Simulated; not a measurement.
`C[SiH2][GeH2][Cl]` + `BN` → `BN[SiH2]C` + `[Cl][GeH3]` at 500 K and 1 bar (cleavage of the Si–Ge bond).

Isolated molecules relaxed with PBE0-D4/def2-TZVP; ΔE leaves out vibrations. CCSD(T)/CBS is the MP2 limit (def2-TZVPP, def2-QZVPP) plus CCSD(T) − MP2 in def2-TZVPP, frozen cores. This one scheme is used for every species. For Ge outer-core shells are correlated without core-valence functions, which leaves a few kJ/mol of doubt a bond. Scalar relativity is left out up to krypton. Each species was taken in one conformer, which may not be the lowest.

```tsv
species	CCSD(T)/CBS energy (Eh)	H − E (kJ/mol)	S (J/(mol·K))
`C[SiH2][GeH2][Cl]`	-2867.28393	237.9	445.7
`BN`	-81.93499	148.8	257.4
`BN[SiH2]C`	-411.50828	288.8	398.4
`[Cl][GeH3]`	-2537.71925	89.2	296.4
```

H − E and S are ideal-gas, rigid-rotor, harmonic terms from PBE0-D4/def2-TZVP, for one conformer and one mirror image of each species. 1 Eh = 2625.50 kJ/mol, R = 8.31446 J/(mol·K).

Task: By hand: ΔE, ΔH, ΔS and ΔG.

Result: ΔE = (-411.50828) + (-2537.71925) − (-2867.28393) − (-81.93499) = -0.00861 Eh = -22.6 kJ/mol. Δ(H − E) = 288.8 + 89.2 − 237.9 − 148.8 = -8.7, so ΔH = -31.3 kJ/mol. ΔS = 398.4 + 296.4 − 445.7 − 257.4 = -8.3 J/(mol·K). ΔG = -31.3 − 500 × (-8.3)/1000 = -27.1 kJ/mol.

Task: By hand: the equilibrium constant, and the temperature at which ΔG would vanish if ΔH and ΔS stayed fixed.

Result: log₁₀ K = −ΔG/(RT ln 10) = 2.8. ΔG = 0 at ΔH/ΔS = 3771 K, far beyond where these terms or the molecules hold.

The number of gas molecules stays the same, so ΔS is small and ΔH decides. A doubt of 5 kJ/mol in ΔE shifts log₁₀ K by 0.5 here. Other conformers and mirror images would add mixing entropy, several J/(mol·K) or more a flexible species. Modes under 60 cm⁻¹, often nearly free rotors, make the harmonic entropy too high. These are equilibria of isolated gas molecules and say nothing of rates. Largest T1 diagnostic: 0.012 (customary marks: 0.02 for closed shells, 0.045 for open ones).

Wall-clock times of runs on species here (5 to 12 atoms): PBE0-D4/def2-TZVPP single point (4 runs), 0.65 to 5 s each on 2 to 4 threads; MP2/def2-QZVPP single point (2 runs), 6 to 28 s each on 2 to 4 threads; CCSD(T)/def2-QZVPP single point (2 runs), 17 to 18 s each on 2 threads, plus one NVIDIA H100 GPU for one of the runs; PBE0-D4/def2-TZVP vibrational analysis (4 runs), 9 s to 3.8 min each on 2 to 4 threads. The processor was Arm Neoverse V2 (where recorded). Some hosts and some GPUs were shared with other jobs. The program was a development build.
